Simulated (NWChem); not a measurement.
|  | SMILES | formula | geometry optimised at |
|---|---|---|---|
| A | [F][In]([F])[Cl] | InClF2 | PBE0/def2-SVP |
| B | [NH2][Ga]([Cl])[Br] | GaNH2BrCl | B3LYP/6-31G* (spherical d) |
| C | [GeH3][Mg][SeH] | MgGeH4Se | PBE0/def2-SVP |
| D | [F][AlH][AsH2] | AlAsH3F | PBE0/def2-SVP |

### Question
Rank by dipole moment, lowest first, as NWChem gives it at Hartree-Fock/def2-SVP; def2 core potentials past Kr. Flexible species stand in one conformer each, which need not be the lowest.

### Answer
C (0.71 D), A (1.11 D), D (1.49 D), B (2.71 D)
